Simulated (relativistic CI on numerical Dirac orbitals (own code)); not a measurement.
Line list: Electric-dipole lines, Lr XXVIII

Method of calculation: Dirac-Coulomb-Breit CI, orbitals from a KLI potential per configuration, a model potential for QED, unscaled Slater integrals (own radial code, finite nucleus).

Configuration list (outside the closed core [Kr] 4d10): 4f14.5s2.5p6.5d8, 4f14.5s2.5p6.5d7.5f, 4f14.5s2.5p5.5d9, 4f14.5s2.5p6.5d7.6s, 4f14.5s2.5p6.5d7.5g, 4f14.5s2.5p5.5d8.5f, 4f14.5s.5p6.5d9, 4f14.5s2.5p6.5d7.6p, 4f14.5s2.5p6.5d6.5f.6s, 4f14.5s2.5p5.5d8.5g, 4f14.5s2.5p6.5d6.6s.6p, 4f14.5s.5p6.5d8.5f, 4f14.5s2.5p6.5d7.6d, 4f14.5s2.5p5.5d8.6s, 4f14.5s2.5p6.5d7.6f, 4f14.5s2.5p6.5d7.7p, 4f14.5s2.5p5.5d8.6d, 4f13.5s2.5p6.5d9, 4f14.5p6.5d9.5f, 4f14.5s2.5p6.5d6.6s2, 4f14.5s2.5p6.5d5.5f.6s2, 4f14.5s2.5p6.5d5.5g.6s2, 4f14.5s2.5p5.5d6.5f.6s2, 4f14.5p6.5d10, 4f14.5p5.5d10.5f, 4f14.5p6.5d9.6s, 4f14.5p5.5d10.6s, 4f14.5p5.5d9.5f.6s. Double excitations out of closed p, d and f shells are left out; levels of such configurations are missing from the list, as are those of other unlisted configurations, and high levels can miss mixing partners. These lack a partner that the ground configuration has and come out too high: 4f14.5s2.5p5.5d8.5g, 4f14.5s2.5p5.5d8.6d.

| λ vac (Å) | Lower | Upper | A (s⁻¹) | E lower (eV) | E upper (eV) |
| --- | --- | --- | --- | --- | --- |
| 43.985 | 4f14.5s2.5p6.5d8 1G_4 [7] | 4f14.5s2.5p5.5d9 1F°_3 [347] | 4.54e+12 | 24.979 | 306.856 |
| 51.335 | 4f14.5s2.5p6.5d8 3F_4 [1] | 4f14.5s2.5p6.5d7.6p 3G°_5 [273] | 1.41e+12 | 0.000 | 241.521 |
| 57.093 | 4f14.5s2.5p6.5d8 1G_4 [7] | 4f14.5s2.5p6.5d7.5f 1H°_5 [275] | 5.93e+12 | 24.979 | 242.142 |
| 57.235 | 4f14.5s2.5p6.5d8 1D_2 [2] | 4f14.5s2.5p6.5d7.5f 3P°_2 [223] | 2.89e+12 | 2.490 | 219.114 |
| 57.250 | 4f14.5s2.5p6.5d8 3F_4 [1] | 4f14.5s2.5p6.5d7.5f 3G°_5 [208] | 6.57e+12 | 0.000 | 216.568 |
| 57.303 | 4f14.5s2.5p6.5d8 1D_2 [2] | 4f14.5s2.5p6.5d7.5f 1F°_3 [222] | 3.44e+12 | 2.490 | 218.854 |
| 57.319 | 4f14.5s2.5p6.5d8 3P_2 [5] | 4f14.5s2.5p6.5d7.5f 3D°_2 [267] | 3.67e+12 | 23.436 | 239.743 |
| 57.359 | 4f14.5s2.5p6.5d8 1D_2 [2] | 4f14.5s2.5p6.5d7.5f 3D°_3 [218] | 2.53e+12 | 2.490 | 218.646 |
| 57.482 | 4f14.5s2.5p6.5d8 3P_0 [3] | 4f14.5s2.5p6.5d7.5f 1P°_1 [239] | 6.32e+12 | 8.622 | 224.316 |
| 57.502 | 4f14.5s2.5p6.5d8 3F_4 [1] | 4f14.5s2.5p6.5d7.5f 3D°_3 [202] | 3.87e+12 | 0.000 | 215.616 |
| 57.537 | 4f14.5s2.5p6.5d8 3F_4 [1] | 4f14.5s2.5p6.5d7.5f 3F°_4 [201] | 5.57e+12 | 0.000 | 215.488 |
| 57.597 | 4f14.5s2.5p6.5d8 3P_2 [5] | 4f14.5s2.5p6.5d7.5f 3D°_3 [265] | 5.33e+12 | 23.436 | 238.698 |
| 57.669 | 4f14.5s2.5p6.5d8 3F_2 [8] | 4f14.5s2.5p6.5d7.5f 3G°_3 [286] | 7.21e+12 | 43.840 | 258.835 |
| 57.684 | 4f14.5s2.5p6.5d8 1D_2 [2] | 4f14.5s2.5p6.5d7.5f 1P°_1 [211] | 5.05e+12 | 2.490 | 217.427 |
| 57.686 | 4f14.5s2.5p6.5d8 3F_3 [4] | 4f14.5s2.5p6.5d7.5f 3G°_4 [253] | 3.66e+12 | 20.853 | 235.783 |
| 57.733 | 4f14.5s2.5p6.5d8 3F_4 [1] | 4f14.5s2.5p6.5d7.5f 3D°_3 [199] | 1.35e+12 | 0.000 | 214.754 |
| 57.935 | 4f14.5s2.5p6.5d8 3F_3 [4] | 4f14.5s2.5p6.5d7.5f 3D°_2 [250] | 3.11e+12 | 20.853 | 234.861 |
| 57.961 | 4f14.5s2.5p6.5d8 1G_4 [7] | 4f14.5s2.5p6.5d7.5f 1G°_4 [266] | 1.83e+12 | 24.979 | 238.887 |
| 58.069 | 4f14.5s2.5p6.5d8 1G_4 [7] | 4f14.5s2.5p6.5d7.5f 1G°_4 [263] | 2.33e+12 | 24.979 | 238.490 |
| 61.349 | 4f14.5s2.5p6.5d8 3F_2 [8] | 4f14.5s2.5p6.5d7.5f 3F°_2 [281] | 3.41e+12 | 43.840 | 245.935 |

Terms are leading LS components. Brackets give the number of a level in order of energy, since labels repeat. The list gives strong lines, with weight on those to low levels, without lines whose two gauges differ by over a factor of 2.5, among the lowest 400 of 6996 levels, so that lines to higher ones, which can be the strongest, are missing. Levels whose partners in the same complex of configurations lie outside the list can be far off, and so can their lines. Rates are taken at the computed energies, electric ones in the length gauge.

At this charge energies of transitions that change n are usually good to better than 1 %, and those within a shell (Δn = 0) to a few per cent. Terms inside the open d or f shell come out 10 to 20 % too wide with unscaled integrals.

LS names give the leading component of a level, which can be under half, so a name can repeat, a term be missing and a line seem to break the LS rules.

Cost: the run behind this took 10 s (wall time) on one thread of Arm Neoverse V1. The host was shared with other jobs, which can slow a run.
